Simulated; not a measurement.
The numbers below are computed, except where a source is named.
Bh2+, 105 electrons, occupied as [Rn] 5f14 6d4 7p1 (not the ground configuration).

Level of theory: scalar-relativistic Kohn-Sham, PBE, spin-unpolarised, spherical densities, finite nucleus; Fermi nuclear charge, rms radius 5.97 fm (estimated from 0.836 A^(1/3) + 0.57 fm) (a radial shooting solver on a logarithmic mesh with Libxc functionals).

Energy parts (Ry):
part                        energy
total                  -82956.9129
kinetic                105801.8385
electron-nucleus      -217354.8847
Hartree                 29845.1486
exchange-correlation    -1249.0152

Orbitals (lengths in bohr, moments of r in powers of bohr; r(max) is where P^2 peaks):
| orbital | occ. | eigenvalue (Ry) | r(max) | <r^2> |
|---|---|---|---|---|
| 1s | 2 | -12486.31 | 0.005940 | 0.0001649 |
| 2s | 2 | -2487.018 | 0.03748 | 0.002412 |
| 2p | 6 | -1927.986 | 0.03389 | 0.002397 |
| 3s | 2 | -658.5996 | 0.1077 | 0.01559 |
| 3p | 6 | -508.3162 | 0.1147 | 0.01808 |
| 3d | 10 | -407.8556 | 0.09467 | 0.01533 |
| 4s | 2 | -183.8364 | 0.2386 | 0.06995 |
| 4p | 6 | -135.0966 | 0.2632 | 0.08629 |
| 4d | 10 | -96.81705 | 0.2657 | 0.09306 |
| 4f | 14 | -59.91864 | 0.2251 | 0.08546 |
| 5s | 2 | -46.20259 | 0.4790 | 0.2757 |
| 5p | 6 | -30.23153 | 0.5430 | 0.3640 |
| 5d | 10 | -16.64082 | 0.6002 | 0.4774 |
| 5f | 14 | -4.18685 | 0.6857 | 0.8096 |
| 6s | 2 | -8.68779 | 0.9748 | 1.232 |
| 6p | 6 | -4.72024 | 1.187 | 1.955 |
| 6d | 4 | -1.70135 | 1.604 | 4.327 |
| 7p | 1 | -1.06864 | 3.072 | 13.16 |

The highest occupied level is 7p at -14.540 eV. The density falls to 0.001 e/bohr^3 at r = 4.42 bohr.

Run time: the run behind this took 0.15 s of wall time on one thread (processor not recorded).
